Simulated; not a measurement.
Results of a calculation; reference values are marked as such.
Species: Ca+. Configuration: [Ne] 3s1.5 3p6 4s1.5 (fractional occupations, a model configuration). Level of theory: scalar-relativistic Kohn-Sham, r2SCAN, spin-polarised, spherical densities, finite nucleus; open shells are filled with parallel spins first; meta-GGA in the generalised Kohn-Sham scheme; Fermi nuclear charge, rms radius 3.4776 fm (a radial shooting solver on a logarithmic mesh with Libxc functionals).

Normalised radial functions P(r) = r R(r), r in bohr:

r         4s down
0.00252    0.0141
0.003281   0.0181
0.004307   0.0231
0.005608   0.0293
0.007361   0.0369
0.009585   0.0458
0.01248    0.0559
0.01638    0.0672
0.02133    0.0781
0.028      0.0876
0.03646    0.0923
0.04748    0.0890
0.06232    0.0725
0.08115    0.0400
0.1065    -0.0117
0.1387    -0.0741
0.1806    -0.1332
0.237     -0.1644
0.3087    -0.1379
0.4051    -0.0386
0.5276     0.1065
0.6869     0.2393
0.9017     0.2744
1.174      0.1543
1.541     -0.1000
2.007     -0.3683
2.613     -0.5632
3.43      -0.5920
4.466     -0.4468
5.862     -0.2314
7.633     -0.0802
9.939     -0.0172

4s down: eigenvalue -9.500 eV, 3 radial nodes at r = 0.101, 0.437, 1.40 bohr, <r> = 3.54 bohr, 90 % of the charge inside 5.17 bohr.

The run behind this took 0.3 s (wall time) on one thread (processor not recorded).
